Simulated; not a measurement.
The numbers below are computed, except where a source is named.
Cm60+, 36 electrons, occupied as [Kr] (the NIST ground configuration).

Level of theory: Dirac Kohn-Sham, BLYP, spin-unpolarised, spherical densities, point nucleus (a radial shooting solver on a logarithmic mesh with Libxc functionals).

Energy parts (eV):
part                       energy
total                  -773515.99
kinetic                 994058.98
electron-nucleus      -1891282.36
Hartree                 133960.37
exchange-correlation    -10252.98

Orbitals (lengths in bohr, moments of r in powers of bohr):
| orbital | occ. | eigenvalue (eV) | <r> | <r^4> | <1/r> |
|---|---|---|---|---|---|
| 1s1/2 | 2 | -132190.1 | 0.01278 | 1.549e-07 | 133.4 |
| 2s1/2 | 2 | -27946.79 | 0.05275 | 0.00002045 | 34.06 |
| 2p1/2 | 2 | -27104.71 | 0.04248 | 0.00001156 | 33.88 |
| 2p3/2 | 4 | -22350.17 | 0.05324 | 0.00002345 | 23.97 |
| 3s1/2 | 2 | -9627.679 | 0.1360 | 0.0006846 | 12.51 |
| 3p1/2 | 2 | -9259.654 | 0.1273 | 0.0005728 | 12.38 |
| 3p3/2 | 4 | -8112.988 | 0.1455 | 0.0009339 | 9.752 |
| 3d3/2 | 4 | -7565.033 | 0.1249 | 0.0005712 | 9.628 |
| 3d5/2 | 6 | -7335.301 | 0.1301 | 0.0006542 | 9.126 |
| 4s1/2 | 2 | -4600.032 | 0.2722 | 0.009742 | 5.952 |
| 4p1/2 | 2 | -4436.313 | 0.2669 | 0.009333 | 5.861 |
| 4p3/2 | 4 | -4046.239 | 0.2932 | 0.01337 | 4.945 |

The highest occupied level is 4p3/2 at -4046.2 eV. The density falls to 0.001 e/bohr^3 at r = 0.76 bohr. Summed over all electrons, <r^2> = 1.115 bohr^2, which gives a Langevin (diamagnetic) susceptibility term of -0.883 x 10^-6 cm^3/mol. For comparison, the ionisation energy in NIST's Atomic Spectra Database is 4078 eV (theoretical). In exact Kohn-Sham theory the highest level is minus the ionisation energy, but local and semilocal functionals leave it too shallow, through self-interaction and a potential that decays too fast; potentials with the right tail come closer.

Run time: the run behind this took 0.1 s of wall time on one thread (processor not recorded).
